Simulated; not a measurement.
`C[S][Ti]([Cl])([Cl])[Cl]` + `C[Se][AlH2]` → `C[Se][Ti]([Cl])([Cl])[Cl]` + `C[S][AlH2]` at 700 K and 1 bar (redistribution).

Computed with an electronic-structure code on PBE0-D4/def2-TZVP structures; ΔE is electronic, products minus reactants. CCSD(T)/CBS adds triple-zeta CCSD(T) − MP2 to the extrapolated MP2 energy (def2 sets, frozen cores). For Se, Ti outer-core shells are correlated without core-valence functions, which leaves a few kJ/mol of doubt a bond. Scalar relativity is left out up to krypton. Each species was taken in one conformer, which may not be the lowest.

```tsv
species	CCSD(T)/CBS energy (Eh)	H − E (kJ/mol)	S (J/(mol·K))
`C[S][Ti]([Cl])([Cl])[Cl]`	-2666.12638	202.0	560.4
`C[Se][AlH2]`	-2683.80327	197.3	415.0
`C[Se][Ti]([Cl])([Cl])[Cl]`	-4669.05809	201.2	572.1
`C[S][AlH2]`	-680.87163	198.2	398.5
```

H − E and S are ideal-gas, rigid-rotor, harmonic terms from PBE0-D4/def2-TZVP, for one conformer and one mirror image of each species. 1 Eh = 2625.50 kJ/mol, R = 8.31446 J/(mol·K).

By hand: ΔE, ΔH, ΔS and ΔG.

ΔE = (-4669.05809) + (-680.87163) − (-2666.12638) − (-2683.80327) = -0.00007 Eh = -0.2 kJ/mol. Δ(H − E) = 201.2 + 198.2 − 202.0 − 197.3 = 0.1, so ΔH = -0.1 kJ/mol. ΔS = 572.1 + 398.5 − 560.4 − 415.0 = -4.8 J/(mol·K). ΔG = -0.1 − 700 × (-4.8)/1000 = 3.3 kJ/mol.

By hand: the equilibrium constant, and the temperature at which ΔG would vanish if ΔH and ΔS stayed fixed.

log₁₀ K = −ΔG/(RT ln 10) = -0.2. ΔG = 0 at ΔH/ΔS = 21 K, though so small a ΔH makes that figure unsure.

TΔS isn't small against ΔH here. The sign of ΔG lies within the doubt. A doubt of 5 kJ/mol in ΔE shifts log₁₀ K by 0.4 here. Other conformers and mirror images would add mixing entropy, several J/(mol·K) or more a flexible species. Modes under 60 cm⁻¹, often nearly free rotors, make the harmonic entropy too high. These are equilibria of isolated gas molecules and say nothing of rates. Largest T1 diagnostic: 0.026 (customary marks: 0.02 for closed shells, 0.045 for open ones).

Wall times of runs on species here (8 to 9 atoms): PBE0-D4/def2-TZVP relaxation (4 runs), 15 to 28 s each on 2 to 8 threads, plus one NVIDIA H100 GPU for one of the runs; PBE0-D4/def2-TZVP vibrational analysis (4 runs), 95 s to 3.2 min each on 2 to 8 threads, plus one NVIDIA H100 GPU for one of the runs. They ran on AMD EPYC 7R13 or Arm Neoverse V2 (where recorded). Some hosts and some GPUs were shared, so the times are rough. The program was a development build.
